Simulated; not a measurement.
B₂F₄, triplet, geometry from GFN2-xTB (a higher spin typed on purpose: for a closed-shell molecule this is an excited state). Base run: HF/6-311G** in the program.

Geometry (Å):
```xyz
6

F     -1.4215    -1.2325    -0.0997
B     -0.8042    -0.0435    -0.0429
F     -1.5484     1.0717    -0.0589
B      0.8042     0.0435     0.0429
F      1.5484    -1.0717     0.0589
F      1.4215     1.2325     0.0997
```
Charge 0, spin multiplicity 3.
Orbitals are unrestricted.
All else is at the program's defaults.
Base energy -447.28482 Eh.

Variants of this job, named by their change:

```tsv
change	ΔE vs base (kcal/mol)	<S^2>
base	0.000	2.005
charge = 0; multiplicity = 1	-116.7	0.000
charge = 1; multiplicity = 4	341.2	3.764
charge = 0; multiplicity = 5	283.6	6.009
charge = -1; multiplicity = 2	-108.5	0.757
charge = 1; multiplicity = 2; reference = restricted open-shell	200.5	0.750
charge = 0; multiplicity = 5; reference = restricted open-shell	288.1	6.000
charge = 1; multiplicity = 2	197.7	0.763
reference = restricted open-shell	…	2.000
charge = 2; multiplicity = 3; reference = restricted open-shell	…	2.000
charge = 2; multiplicity = 3	672.0	2.017
charge = 0; multiplicity = 7	…	…
```

Question: Complete the blanks.

Answer: 
- reference = restricted open-shell, ΔE vs base (kcal/mol): 1.47
- charge = 2; multiplicity = 3; reference = restricted open-shell, ΔE vs base (kcal/mol): 678.8
- charge = 0; multiplicity = 7, ΔE vs base (kcal/mol): 529.3
- charge = 0; multiplicity = 7, <S^2>: 12.015

All states are at the same geometry, so the differences are vertical. Another spin state of an ion may lie lower. Anions depend strongly on diffuse functions, and one that lies above the neutral species isn't bound at this level. A row whose <S^2> is well above S(S+1) is a mixture of spin states.
